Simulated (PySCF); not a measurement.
Electrostatic solvation of a mixed set.

Computed with PySCF at PBE0/pcSseg-1, non-relativistic, each on one gas-phase PBE0-D3(BJ)/def2-SVP geometry that isn't relaxed in the solvent. The solvent is an IEF-PCM continuum (Bondi radii, 1.10 Å for H, scaled by 1.2). Only the electrostatic response of the medium enters. Spin–orbit coupling is left out although an atom past zinc is present.

Question: Order them by E(solvent) − E(gas) in cyclohexane (ε = 2.017), most negative first (kcal/mol).
A. `[CH3:1][CH2:2][PH:3][c:4]1[cH:5][cH:6][c:7]([F:8])[cH:9][cH:10]1` with C1–C2–P3–C4 -172°, C2–P3–C4–C5 78°
B. diethylzinc (`C[CH2][Zn][CH2]C`)
C. `[CH3:1][CH2:2][O:3][GeH2:4][GeH3:5]` with C1–C2–O3–Ge4 69°, C2–O3–Ge4–Ge5 38°

Answer: B (-2.2), A (-1.6), C (-1.0).

```csv
SMILES,charge,ΔE (kcal/mol),polarisation term (kcal/mol),HOMO shift (eV),dipole gas (D),dipole solvent (D),atoms
C[CH2][Zn][CH2]C,0,-2.2,-2.4,+0.16,0.05,0.06,15
CCPc1ccc(F)cc1,0,-1.6,-1.7,+0.02,1.45,1.62,20
CC[O][GeH2][GeH3],0,-1.0,-1.0,+0.03,1.16,1.31,15
```

The polarisation term is half the interaction of the solute with the induced surface charges.

Cost: 6 timed runs behind this (PBE0/pcSseg-1 NMR shielding; inputs of 15 to 20 atoms) took 17 to 42 s of wall time each (median 27 s), on one thread of Arm Neoverse V1 or Intel Xeon 6975P-C (where recorded). Some hosts were shared, so the times are rough.
